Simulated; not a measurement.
Trial structure: H6NSi2 (intended: SMILES [SiH2]N[SiH3]), torsions set: Si1-N2-Si3-H7 = 60 deg, H4-Si1-N2-Si3 = 180 deg.

```xyz
9

Si     0.9934    -1.2627    -0.7253
N     -0.3343    -0.4687     0.0591
Si    -0.5987     1.2292     0.2443
H      0.8287    -2.7089    -0.6571
H      2.2207    -0.7501    -0.1306
H     -1.1058    -1.0656     0.3177
H     -0.6916     1.8987    -1.0601
H      0.5474     1.7562     0.9816
H     -1.8598     1.3718     0.9705
```
Charge 0, spin multiplicity 2.

Task: Where does a relaxation with B3LYP (VWN5)/def2-TZVP, unrestricted take it?

Result: After 26 energy evaluations the energy has fallen by 2.46 kcal/mol and the intended bonds are there. The end point (C1): minimum. The set torsions now read 116, 151°.

Final geometry:
Bonds (Å): Si1–N2 1.737, Si1–H4 1.492, Si1–H5 1.489, N2–Si3 1.738, N2–H6 1.013, Si3–H7 1.484, Si3–H8 1.479, Si3–H9 1.484; angles (°): N2–Si1–H4 108.4, N2–Si1–H5 107.8, H4–Si1–H5 110.4, Si1–N2–Si3 129.5, Si1–N2–H6 114.4, Si3–N2–H6 115.6, N2–Si3–H7 111.7, N2–Si3–H8 107.3, N2–Si3–H9 111.1, H7–Si3–H8 109.6, H7–Si3–H9 107.5, H8–Si3–H9 109.6.

At the end point <S²> = 0.75. Bonds are judged by distance (1.2 times the sum of covalent radii, 1.32 for bridging hydrogen, 1.5 where pieces are held stiffly; atoms across a flat four-ring of two O, N, S or halogen bridges, and doubly bridged s-block atoms, are not joined).
